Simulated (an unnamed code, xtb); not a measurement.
One start, two levels: Al2(mu-H)2(OH)4 (a distorted start with lopsided H bridges, of which only the shorter contacts, Al1–H8 and Al2–H3, are counted as bonds: 1 Al–Al, 2 Al–H, 4 Al–O, 4 H–O), torsions set: O4-Al1-Al2-O9 = 120 deg.

```xyz
12

Al    -0.0458     0.9349    -0.8643
Al    -0.0698    -0.8626     0.9420
H      0.4408    -0.8817    -0.6324
O      0.2701     2.4573    -0.3555
H      0.4402     3.3142     0.0045
O     -0.6376     0.4670    -2.3168
H     -0.9360     0.0794    -3.1232
H      1.1115    -0.1220    -0.3378
O     -1.4715    -1.6843     1.1303
H     -2.3171    -2.1048     1.1233
O      1.2133    -0.8360     1.9576
H      2.0021    -0.7616     2.4720
```
Charge 0, spin multiplicity 1.

With GFN2-xTB (xtb 6.7.1) the first stationary point (minimum) lies 133.5 kcal/mol below the start; it rearranges (lost Al1–Al2; formed Al1–O11, Al2–O6); point group C2v.

**Question.** What does PBE0/def2-TZVP, restricted in the unnamed code give from the same start?

**Answer.** A different structure: the first stationary point (minimum) lies 166.5 kcal/mol below the start; it rearranges (formed Al1–O9, Al2–H8); point group C1.
Bonds (Å): Al1–Al2 2.700, Al1–O4 1.693, Al1–O6 1.690, Al1–H8 1.749, Al1–O9 1.842, Al2–H3 1.577, Al2–H8 1.744, Al2–O9 1.834, Al2–O11 1.703, O4–H5 0.955, O6–H7 0.954, O9–H10 0.959, O11–H12 0.955; angles (°): Al2–Al1–O4 116.1, Al2–Al1–O6 126.6, Al2–Al1–H8 39.3, Al2–Al1–O9 42.6, O4–Al1–O6 117.0, O4–Al1–H8 112.2, O4–Al1–O9 113.7, O6–Al1–H8 112.0, O6–Al1–O9 115.2, H8–Al1–O9 81.5, Al1–Al2–H3 126.4, Al1–Al2–H8 39.5, Al1–Al2–O9 42.9, Al1–Al2–O11 110.2 (the first ones only).  Bonds are judged by distance (1.2 times the sum of covalent radii, 1.32 for bridging hydrogen, 1.5 where pieces are held stiffly; atoms across a flat four-ring of two O, N, S or halogen bridges, and doubly bridged s-block atoms, are not joined).
